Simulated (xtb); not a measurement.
xtb input (GFN2-xTB):

```bash
xtb mol.xyz --gfn 2 --ohess tight --chrg 1 --uhf 0
```
mol.xyz:
```
5

O      1.10071137     0.09872646    -0.42825721
B      0.03461681    -0.01965078    -0.01704895
O     -1.16876492    -0.18336815     0.36425457
H      2.02111630     0.15291333    -0.72000149
H     -2.01237238    -0.06072894     0.77082432
```

Output:

```
           -------------------------------------------------
          |                Calculation Setup                |
           -------------------------------------------------

           -------------------------------------------------
          |                 G F N 2 - x T B                 |
           -------------------------------------------------

        Reference                      10.1021/acs.jctc.8b01176
      * Hamiltonian:
        H0-scaling (s, p, d)           1.850000    2.230000    2.230000
        zeta-weighting                 0.500000
      * Dispersion:
        s8                             2.700000
        a1                             0.520000
        a2                             5.000000
        s9                             5.000000
      * Repulsion:
        kExp                           1.500000    1.000000
        rExp                           1.000000
      * Coulomb:
        alpha                          2.000000
        third order                    shell-resolved
        anisotropic                    true
        a3                             3.000000
        a5                             4.000000
        cn-shift                       1.200000
        cn-exp                         4.000000
        max-rad                        5.000000

          ...................................................
          :                      SETUP                      :
          :.................................................:
          :  # basis functions                  14          :
          :  # atomic orbitals                  14          :
          :  # shells                            8          :
          :  # electrons                        16          :
          :  max. iterations                   250          :
          :  Hamiltonian                  GFN2-xTB          :
          :  restarted?                      false          :
          :  GBSA solvation                  false          :
          :  PC potential                    false          :
          :  electronic temp.          300.0000000     K    :
          :  accuracy                    1.0000000          :
          :  -> integral cutoff          0.2500000E+02      :
          :  -> integral neglect         0.1000000E-07      :
          :  -> SCF convergence          0.1000000E-05 Eh   :
          :  -> wf. convergence          0.1000000E-03 e    :
          :  Broyden damping             0.4000000          :
          :  net charge                          1          :
          :  unpaired electrons                  0          :
          ...................................................

 iter      E             dE          RMSdq      gap      omega  full diag
   1    -10.1110982 -0.101111E+02  0.103E+01    9.82       0.0  T
   2    -10.1227815 -0.116833E-01  0.593E+00   10.03       1.0  T
   3    -10.1197895  0.299203E-02  0.168E+00    9.56       1.0  T
   4    -10.1314912 -0.117017E-01  0.696E-01   10.02       1.0  T
   5    -10.1320874 -0.596186E-03  0.286E-01   10.19       1.0  T
   6    -10.1321859 -0.985603E-04  0.556E-02   10.15       1.0  T
[...]
   full:       11.203       1.023      -6.761      -6.540      -0.371      -4.443

           -------------------------------------------------
          |                Geometry Summary                 |
           -------------------------------------------------

      molecular mass/u    :       44.8257194
   center of mass at/Å    :       -0.0059030      -0.0001307      -0.0086412
  moments of inertia/u·Å² :        0.3289925E-02   0.5745278E+02   0.5745566E+02
rotational constants/cm⁻¹ :        0.5124018E+04   0.2934172E+00   0.2934025E+00

 * 4 selected distances

     #   Z          #   Z                                           value/Å
     1   8 O        2   5 B                                       1.2234196 (max)
     2   5 B        3   8 O                                       1.2233265
     1   8 O        4   1 H                                       0.9553815 (min)
     3   8 O        5   1 H                                       0.9556834

 * 2 distinct bonds (by element types)

   Z      Z             #   av. dist./Å        max./Å        min./Å
   1 H    8 O           2     0.9555324     0.9556834     0.9553815
   5 B    8 O           2     1.2233731     1.2234196     1.2233265

           -------------------------------------------------
          |               Frequency Printout                |
           -------------------------------------------------
 projected vibrational frequencies (cm⁻¹)
eigval :       -0.00    -0.00    -0.00     0.00     0.00     0.00
eigval :      109.46   227.55   238.10   446.18   451.01  1165.58
eigval :     2253.52  3559.88  3596.31
 reduced masses (amu)
   1:  3.82   2: 12.95   3: 14.32   4: 13.98   5: 14.05   6: 14.12   7:  3.50   8:  7.90
   9:  8.75  10:  5.28  11:  5.05  12: 14.91  13: 11.71  14:  2.04  15:  2.09
 IR intensities (km·mol⁻¹)
   1: 27.73   2:  4.25   3: 15.21   4: 22.46   5: 18.24   6: 33.08   7:  0.38   8:410.84
   9:447.60  10:104.87  11:115.96  12:  0.00  13:673.63  14:******  15:  4.95
 Raman intensities (Ä⁴*amu⁻¹)
   1:  0.00   2:  0.00   3:  0.00   4:  0.00   5:  0.00   6:  0.00   7:  0.00   8:  0.00
   9:  0.00  10:  0.00  11:  0.00  12:  0.00  13:  0.00  14:  0.00  15:  0.00
 output can be read by thermo (or use thermo option).
 writing <g98.out> molden fake output.
 recommended (thermochemical) frequency scaling factor: 1.0
           -------------------------------------------------
          |             Thermodynamic Functions             |
           -------------------------------------------------

din symmetry found (for desy threshold:  0.10E+00) used in thermo

          ...................................................
          :                      SETUP                      :
          :.................................................:
          :  # frequencies                           9      :
          :  # imaginary freq.                       0      :
          :  linear?                             false      :
          :  only rotor calc.                    false      :
          :  symmetry                              din      :
Note: The following floating-point exceptions are signalling: IEEE_UNDERFLOW_FLAG IEEE_DENORMAL
normal termination of xtb
          :  rotational number                       1      :
          :  scaling factor                  1.0000000      :
          :  rotor cutoff                   50.0000000 cm⁻¹ :
          :  imag. cutoff                  -20.0000000 cm⁻¹ :
          :.................................................:

    mode    ω/cm⁻¹     T·S(HO)/kcal·mol⁻¹    T·S(FR)/kcal·mol⁻¹   T·S(vib)
   ------------------------------------------------------------------------
       1    109.46    -0.97747 ( 95.83%)    -0.82324 (  4.17%)    -0.97103
       2    227.55    -0.56596 ( 99.77%)    -0.60707 (  0.23%)    -0.56605
       3    238.10    -0.54175 ( 99.81%)    -0.59367 (  0.19%)    -0.54185
   ------------------------------------------------------------------------

   temp. (K)  partition function   enthalpy   heat capacity  entropy
                                   cal/mol     cal/K/mol   cal/K/mol   J/K/mol
 298.15  VIB   6.86                 1436.001      8.441      8.621
         ROT   252.                  888.752      2.981     13.967
         INT  0.173E+04             2324.753     11.422     22.589
         TR   0.290E+27             1481.254      4.968     37.309
         TOT                        3806.0070    16.3901    59.8980   250.6132

       T/K    H(0)-H(T)+PV         H(T)/Eh          T*S/Eh         G(T)/Eh
   ------------------------------------------------------------------------
    298.15    0.606526E-02    0.335117E-01    0.284595E-01    0.505223E-02
   ------------------------------------------------------------------------

         :::::::::::::::::::::::::::::::::::::::::::::::::::::
         ::                  THERMODYNAMIC                  ::
         :::::::::::::::::::::::::::::::::::::::::::::::::::::
         :: total free energy          -9.999842554053 Eh   ::
         ::.................................................::
         :: total energy              -10.004894785746 Eh   ::
         :: zero point energy           0.027446446729 Eh   ::
         :: G(RRHO) w/o ZPVE           -0.022394215035 Eh   ::
         :: G(RRHO) contrib.            0.005052231693 Eh   ::
         :::::::::::::::::::::::::::::::::::::::::::::::::::::

optimized geometry written to: xtbopt.xyz

           -------------------------------------------------
          | TOTAL ENERGY              -10.004894785746 Eh   |
          | TOTAL ENTHALPY             -9.971383080744 Eh   |
          | TOTAL FREE ENERGY          -9.999842554053 Eh   |
          | GRADIENT NORM               0.000354709735 Eh/α |
          | HOMO-LUMO GAP              10.115787275322 eV   |
           -------------------------------------------------

------------------------------------------------------------------------
------------------------------------------------------------------------
 total:
 SCF:
 ANC optimizer:
 analytical hessian:
```
